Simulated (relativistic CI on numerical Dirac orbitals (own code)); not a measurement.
Hyperfine structure of Th LV, mass number 229

Calculated at this level of theory: Dirac-Coulomb-Breit CI, separate exchange-only KLI orbitals for each configuration, QED by a radiative potential, unscaled Slater integrals (own radial code, finite nucleus).

Configuration list (outside the closed core [Ar] 3d10): 4s2.4p6, 4s2.4p5.4d, 4s2.4p5.4f, 4s.4p6.4d, 4s.4p6.4f, 4p6.4d.4f, 4s2.4p5.5s, 4p6.4d2, 4p5.4d3, 4p5.4d2.4f, 4p5.4d2.5s, 4p6.4f2, 4p5.4d.4f2, 4p5.4f3, 4p5.4f2.5s. Double excitations out of closed p, d and f shells are left out; levels of such configurations are missing from the list, as are those of other unlisted configurations, and high levels can miss mixing partners.

Nuclear spin I = 5/2, μ = 0.46 μN, Q = 3.11 b (tables of Stone and Pyykkö). The electronic factors are computed for point nuclear moments, without core polarisation or the Bohr-Weisskopf and QED corrections.

```csv
Level,E (eV),A (MHz),B (MHz)
4s2.4p5.4d 3P°_1,213.684,16280,251000
4s2.4p5.4d 3F°_3,216.350,17660,-696000
4s2.4p5.4d 3D°_2,218.383,17640,-32800
4s2.4p5.4d 3F°_4,266.153,11630,-677000
4s2.4p5.4d 3D°_3,276.776,10040,299000
4s2.4p5.4d 1P°_1,300.132,-8651,-1680
4s2.4p5.4d 3F°_2,480.384,85080,181000
4s2.4p5.4f 3D_1,519.202,-17430,-68000
```

Levels with J = 0, under 50 % of one LS term, or S terms without an open s electron are left out. Small factors come from cancelling terms and can be off by tens of per cent or more.

At this charge energies of transitions that change n are usually good to better than 1 %, and those within a shell (Δn = 0) to a few per cent.

Problem. Give the hyperfine levels of 4s2.4p5.4d 3F°_2 relative to its centre of gravity.

Solution. With K = F(F + 1) − I(I + 1) − J(J + 1), E = AK/2 + B[¾K(K + 1) − I(I + 1)J(J + 1)]/[2I(2I − 1)J(2J − 1)]: F = 1/2: -469000, F = 3/2: -422700, F = 5/2: -300400, F = 7/2: -34300, F = 9/2: 470600 MHz.

LS names give the leading component of a level, which can be under half, so a name can repeat, a term be missing and a line seem to break the LS rules.

Run time: the calculation behind this took 1.6 s of wall time on one thread of Intel Xeon Platinum 8488C (Sapphire Rapids). The host was shared with other jobs, which can slow a run.
